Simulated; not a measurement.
Reactions of `O[SiH2][SiH](F)S`.

Isolated molecules relaxed with PBE0-D4/def2-TZVP; ΔE leaves out vibrations. CCSD(T)/CBS adds triple-zeta CCSD(T) − MP2 to the extrapolated MP2 energy (def2 sets, frozen cores). This one scheme is used for every species. Double bonds are as drawn, so ΔE can hold a change between cis and trans. Functionals use def2-TZVPP. B3LYP here is the variant with VWN-RPA as its local correlation; programs differ in this. Elements past krypton have def2 core potentials. For Ge, Sn outer-core shells are correlated without core-valence functions, which leaves a few kJ/mol of doubt a bond. Scalar relativity is left out up to krypton. Each species was taken in one conformer, which may not be the lowest.

```json
{"reaction": "`O[SiH2][SiH](F)S` + `C[SiH2]CF` → `FC[SiH](F)S` + `C[SiH2][SiH2]O`", "CCSD(T)/CBS(def2) (eV)": "-0.06"}
{"reaction": "`O[SiH2][SiH](F)S` + `[SiH3]P[SiH3]` → `F[SiH]([SiH3])S` + `O[SiH2]P[SiH3]`", "CCSD(T)/CBS(def2) (eV)": "?"}
{"reaction": "`O[SiH2][SiH](F)S` + `C[N]([GeH3])[SiH](O)F` → `CN([SiH2]O)[SiH](O)F` + `F[SiH](S)[GeH3]`", "CCSD(T)/CBS(def2) (eV)": "-0.91"}
{"reaction": "`O[SiH2][SiH](F)S` + `[NH2][SnH2][F]` → `N[SiH](F)[SiH2]O` + `[F][SnH2][SH]`", "CCSD(T)/CBS(def2) (eV)": "-0.60"}
{"reaction": "`O[SiH2][SiH](F)S` + `F[SiH2]O[SiH2]Cl` → `O[SiH2]O[SiH2]Cl` + `F[SiH2][SiH](F)S`", "CCSD(T)/CBS(def2) (eV)": "?"}
{"reaction": "`O[SiH2][SiH](F)S` + H–F → `F[SiH](F)S` + `O[SiH3]`", "CCSD(T)/CBS(def2) (eV)": "-1.64"}
{"reaction": "`O[SiH2][SiH](F)S` + `OC[NH][GeH3]` → `OCN[SiH2]O` + `F[SiH](S)[GeH3]`", "CCSD(T)/CBS(def2) (eV)": "-1.01"}
{"reaction": "`O[SiH2][SiH](F)S` + `OC[SiH](O)F` → `O[SiH2]C[SiH](O)F` + `O[SiH](F)S`", "CCSD(T)/CBS(def2) (eV)": "-2.82"}
{"reaction": "`O[SiH2][SiH](F)S` + `N/C(Cl)=C\\O` → `O/C=C(\\Cl)[SiH2]O` + `N[SiH](F)S`", "CCSD(T)/CBS(def2) (eV)": "-1.70"}
{"reaction": "`O[SiH2][SiH](F)S` + `OCF` → `O[SiH2]O` + `FC[SiH](F)S`", "CCSD(T)/CBS(def2) (eV)": "?"}
```

Problem. Fill in the missing values. (Best estimate.)

Solution. The program gave: `O[SiH2][SiH](F)S` + `[SiH3]P[SiH3]` → `F[SiH]([SiH3])S` + `O[SiH2]P[SiH3]`: -0.14 eV; `O[SiH2][SiH](F)S` + `F[SiH2]O[SiH2]Cl` → `O[SiH2]O[SiH2]Cl` + `F[SiH2][SiH](F)S`: -0.01 eV; `O[SiH2][SiH](F)S` + `OCF` → `O[SiH2]O` + `FC[SiH](F)S`: -1.63 eV.

Largest T1 diagnostic: 0.013, for `[NH2][SnH2][F]`.

Wall times of runs on species here (2 to 15 atoms): PBE0-D4/def2-TZVPP single point (29 runs), 0.15 to 12 s each on 2 to 4 threads, plus one NVIDIA H100 GPU for 3 of the runs; PBE0-D4/def2-TZVP relaxation (29 runs), 0.76 s to 2.4 min each on 2 to 4 threads, plus one NVIDIA H100 GPU for 3 of the runs; CCSD(T)/def2-TZVPP single point (29 runs), 0.25 s to 8.8 min each on 2 to 4 threads, plus one NVIDIA H100 GPU for 5 of the runs; PBE0-D4/def2-TZVP vibrational analysis (19 runs), 1.2 s to 3.2 min each on 2 to 4 threads. They ran on various AMD EPYC, Arm Neoverse and Intel Xeon processors (where recorded). Some hosts and some GPUs were shared, so the times are rough. The program was a development build.
